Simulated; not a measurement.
Reactions of C3H8OSi, SMILES `CC[Si]OC`.

Computed with an electronic-structure code on PBE0-D4/def2-TZVP structures; ΔE is electronic, products minus reactants. CBS: MP2 limit from def2 TZ/QZ plus the TZ coupled-cluster correction, frozen cores. This one scheme is used for every species. Functionals use def2-TZVPP. B3LYP here is the variant with VWN-RPA as its local correlation; programs differ in this. def2 core potentials past Kr. For In, Sb, Te outer-core shells are correlated without core-valence functions, which leaves a few kJ/mol of doubt a bond. Scalar relativity is left out up to krypton. Each species was taken in one conformer, which may not be the lowest.

| reaction | ωB97X-V (kJ/mol) | CCSD/CBS(def2) (kJ/mol) | B3LYP-D4 (kJ/mol) | HF/CBS(def2) (kJ/mol) |
| --- | --- | --- | --- | --- |
| `CC[Si]OC` + `[CH3][In]([SH])[Cl]` → `CC[Si]S` + `C[O][In]([CH3])[Cl]` | 89 | 87 | 89 | 101 |
| `CC[Si]OC` + HCl → `CCCl` + `CO[SiH]` | 41 | 44 | 43 | 26 |
| `CC[Si]OC` + `C[O][Zn][OH]` → `C[O][Zn][O]C` + `CC[Si]O` | 7 | 8 | 9 | 3 |
| `CC[Si]OC` + `[OH][SbH][OH]` → `CO[Si]O` + `C[CH2][SbH][OH]` | -123 | -128 | -122 | -134 |
| `CC[Si]OC` + CH₃SH → `CC[Si]SC` + CH₃OH | 30 | 27 | 25 | 44 |
| `CC[Si]OC` + H₂S → `CC[Si]S` + CH₃OH | 27 | 24 | 27 | 30 |
| `CC[Si]OC` + disiloxane → `CC[SiH]` + `CO[SiH2]O[SiH3]` | 30 | 25 | 33 | 17 |
| `CC[Si]OC` + `[OH][InH2]` → `C[O][InH2]` + `CO[Si]C` | 42 | 47 | 40 | 33 |
| `CC[Si]OC` + H₂Te → `CC[TeH]` + `CO[SiH]` | 29 | 23 | 27 | 21 |
| `CC[Si]OC` + `CNN` → `CN(C)N` + `CO[Si]C` | -5 | -3 | -4 | -4 |

(1) Give the CCSD(T)/CBS values in the same order. (Best estimate.)

Largest T1 diagnostic: 0.017, for `C[O][Zn][OH]`.

Answers

(1) The program gave: 84, 46, 9, -126, 22, 23, 28, 48, 23, -4 kJ/mol.

Wall times of runs on species here (2 to 13 atoms): PBE0-D4/def2-TZVPP single point (27 runs), 0.2 to 6 s each; PBE0-D4/def2-TZVP vibrational analysis (24 runs), 1.5 s to 6.8 min each. They ran on 2 to 4 threads of various AMD EPYC, Arm Neoverse and Intel Xeon processors (where recorded). Some hosts were shared, so the times are rough. The program was a development build.
